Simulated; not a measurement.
Reactions of CH₆BFGeS, SMILES `BC[S][GeH2][F]`.

Program: an electronic-structure code. Geometries: PBE0-D4/def2-TZVP. ΔE: electronic, gas phase. CCSD(T)/CBS is the MP2 limit (def2-TZVPP, def2-QZVPP) plus CCSD(T) − MP2 in def2-TZVPP, frozen cores. This one scheme is used for every species. Double bonds are as drawn, so ΔE can hold a change between cis and trans. DFT in def2-TZVPP. For Ge, Se outer-core shells are correlated without core-valence functions, which leaves a few kJ/mol of doubt a bond. Scalar relativity is left out up to krypton. One conformer a species, not always the lowest.

| reaction | r2SCAN-D4 (kcal/mol) | HF/CBS(def2) (kcal/mol) | ωB97M-V (kcal/mol) | CCSD(T)/CBS(def2) (kcal/mol) |
| --- | --- | --- | --- | --- |
| `BC[S][GeH2][F]` + `C/N=C/O` → `BCO/C=N/C` + `[F][GeH2][SH]` | 7.6 | 5.5 | 7.5 | 8.6 |
| `BC[S][GeH2][F]` + `C[SeH]` → `C[Se][GeH2][F]` + `BCS` | -1.7 | -1.6 | -1.7 | -1.8 |
| `BC[S][GeH2][F]` + `BO` → `B[O][GeH2][F]` + `BCS` | 5.9 | 0.7 | 5.0 | 5.1 |
| `BC[S][GeH2][F]` + `CCN` → `BCC(C)N` + `[F][GeH2][SH]` | -4.3 | -3.9 | -4.8 | -4.5 |

Largest T1 diagnostic: 0.014, for `BO`.

Wall times of runs on species here (5 to 15 atoms): PBE0-D4/def2-TZVPP single point (11 runs), 0.65 to 3.9 s each; PBE0-D4/def2-TZVP vibrational analysis (8 runs), 13 s to 2 min each. They ran on 2 to 4 threads of various Arm Neoverse and Intel Xeon processors (where recorded). Some hosts were shared with other jobs. The program was a development build.
